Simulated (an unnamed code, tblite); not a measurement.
Forces on Si(amdMe)2 (C8H18N4Si) at its PBE-D4/def2-SVP geometry. Total charge 0; singlet.

The xTB rows come from tblite. Single mean-field runs in def2-TZVP are fitted with def2-universal-jkfit.

GFN2-xTB (tblite), largest force 1.13 eV/Å:

```xyz
31
positions Å, forces eV/Å
Si   -0.736   -0.952   -0.041    0.462    0.597    0.025
N     0.330   -0.813   -1.859   -0.669    0.855   -0.303
C     0.872   -1.649   -2.895    0.240   -0.243   -0.332
C    -0.277    0.350   -2.071   -0.181   -0.557    0.606
C    -0.368    1.099   -3.369   -0.006    0.268   -0.290
N    -0.918    0.710   -0.942    0.623   -0.602   -0.612
C    -1.649    1.927   -0.726   -0.144    0.303    0.088
H     0.167   -1.849   -3.737    0.252    0.218    0.484
H     1.141   -2.635   -2.463   -0.203    0.579   -0.061
H     1.804   -1.226   -3.341   -0.462   -0.094    0.257
H    -1.344    0.901   -3.866    0.536    0.029    0.359
H     0.437    0.803   -4.067   -0.401    0.109    0.418
H    -0.305    2.193   -3.201   -0.008   -0.588   -0.019
H    -2.082    1.903    0.292    0.274   -0.136   -0.521
H    -2.486    2.074   -1.448    0.444   -0.186    0.283
H    -0.998    2.831   -0.782   -0.222   -0.504   -0.044
N    -0.945    0.017    1.825    0.985   -0.445    0.320
C    -1.933    0.281    2.836   -0.311    0.149    0.330
C     0.323   -0.290    2.073   -0.468   -0.283   -0.642
C     1.017   -0.261    3.405    0.247    0.046    0.305
N     0.880   -0.760    0.939   -0.765    0.415    0.606
C     2.249   -1.154    0.759    0.333   -0.056   -0.079
H    -1.969   -0.482    3.650    0.160    0.317   -0.467
H    -2.938    0.295    2.367    0.610   -0.043    0.082
H    -1.788    1.274    3.323    0.044   -0.462   -0.273
H     1.039   -1.278    3.856   -0.086    0.543   -0.339
H     0.505    0.415    4.115    0.221   -0.342   -0.427
H     2.068    0.071    3.298   -0.568   -0.150   -0.013
H     2.378   -1.517   -0.278   -0.222    0.199    0.525
H     2.568   -1.972    1.448   -0.279    0.401   -0.272
H     2.959   -0.306    0.899   -0.433   -0.342    0.004
```

PBE-D4/def2-TZVP (unnamed code), largest force 0.44 eV/Å:

```
Si 0.246 0.320 0.014
N -0.161 0.227 0.198
C 0.150 -0.227 -0.344
C -0.064 -0.066 -0.029
C -0.021 0.097 -0.163
N 0.184 -0.353 0.004
C -0.190 0.342 0.035
H 0.163 0.063 0.234
H -0.091 0.276 -0.083
H -0.241 -0.084 0.133
H 0.249 0.041 0.135
H -0.202 0.060 0.194
H -0.015 -0.280 -0.027
H 0.123 -0.020 -0.279
H 0.224 -0.063 0.181
H -0.146 -0.247 0.010
N 0.269 -0.089 -0.193
C -0.272 0.071 0.336
C -0.050 -0.079 0.023
C 0.091 -0.005 0.168
N -0.387 0.089 -0.016
C 0.380 -0.097 -0.025
H 0.026 0.182 -0.227
H 0.287 -0.017 0.094
H -0.012 -0.249 -0.143
H -0.014 0.257 -0.124
H 0.115 -0.172 -0.197
H -0.269 -0.083 0.011
H -0.062 0.097 0.283
H -0.109 0.212 -0.174
H -0.202 -0.202 -0.031
```

BLYP-D4/def2-TZVP (unnamed code), largest force 0.73 eV/Å:

```
Si 0.069 0.090 0.004
N -0.137 0.256 0.217
C 0.282 -0.424 -0.529
C 0.005 -0.041 -0.052
C -0.022 0.215 -0.361
N 0.209 -0.434 0.044
C -0.353 0.581 0.139
H 0.192 0.069 0.261
H -0.102 0.322 -0.106
H -0.279 -0.107 0.142
H 0.289 0.051 0.147
H -0.250 0.089 0.224
H -0.014 -0.335 -0.047
H 0.143 -0.008 -0.350
H 0.256 -0.060 0.211
H -0.178 -0.276 0.007
N 0.292 -0.057 -0.209
C -0.503 0.139 0.517
C -0.043 -0.008 0.050
C 0.198 0.014 0.371
N -0.471 0.096 -0.059
C 0.657 -0.189 -0.122
H 0.025 0.213 -0.253
H 0.333 -0.017 0.118
H -0.023 -0.292 -0.154
H -0.014 0.299 -0.134
H 0.156 -0.211 -0.228
H -0.323 -0.096 0.029
H -0.059 0.116 0.356
H -0.112 0.246 -0.201
H -0.223 -0.240 -0.032
```

Wall time of the runs with 31 atoms in the input: BLYP-D4/def2-TZVP single point in the unnamed code, 6 s on one NVIDIA H100 GPU, with 2 threads; PBE-D4/def2-TZVP single point in the unnamed code, 6.5 s on one NVIDIA H100 GPU, with 2 threads. They ran on 2 threads of AMD EPYC 7R13, plus one NVIDIA H100 GPU. The hosts and some GPUs were shared, so the times are rough. The unnamed code was a development build.
